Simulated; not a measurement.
Task: These are the eigenvalues of the occupied orbitals of an atom or ion with whole-number occupations (eV). Calculated with a radial shooting solver on a logarithmic mesh with Libxc functionals: scalar-relativistic Kohn-Sham, SCAN, spin-polarised, spherical densities, finite nucleus; meta-GGA in the generalised Kohn-Sham scheme; Fermi nuclear charge, rms radius of each element as measured or else 0.836 A^(1/3) + 0.57 fm.

| orbital | eigenvalue |
|---|---|
| 1s up | -165901.4 |
| 1s down | -165901.3 |
| 2s up | -32957.74 |
| 2s down | -32957.57 |
| 2p up | -25691.14 |
| 2p down | -25690.96 |
| 3s up | -8733.761 |
| 3s down | -8733.678 |
| 3p up | -6772.191 |
| 3p down | -6772.100 |
| 3d up | -5433.429 |
| 3d down | -5433.277 |
| 4s up | -2445.975 |
| 4s down | -2445.778 |
| 4p up | -1808.320 |
| 4p down | -1808.145 |
| 4d up | -1295.779 |
| 4d down | -1295.534 |
| 4f up | -799.4616 |
| 4f down | -799.1849 |
| 5s up | -621.9293 |
| 5s down | -621.7722 |
| 5p down | -414.5747 |
| 5p up | -414.4822 |
| 5d up | -232.9006 |
| 5d down | -232.8965 |
| 6s up | -126.2799 |
| 6p up | -75.7254 |
| 6p down | -74.0370 |
| 5f up | -66.6774 |
| 5f down | -65.9138 |
| 6d up | -35.1522 |
| 7p up | -22.8214 |

Which element is it, and in what charge state? The configuration may be excited. Open shells, if any, are filled with parallel spins first.

Result: Z = 106, seaborgium, charge +3: Sg3+ in [Xe] 4f14 5d10 5f14 6s1 6p6 6d3 7p1. The list shows which subshells hold electrons but not how many an open one holds; the 1s level, -6096.8 hartree, gives Z - s = 110.4 by -(Z - s)^2/2, which with screening and relativity narrows Z to a few neighbours, and the depths of the outer levels then fix element, charge and occupations together.

Run time: the run behind this took 0.42 s of wall time on one thread (processor not recorded).
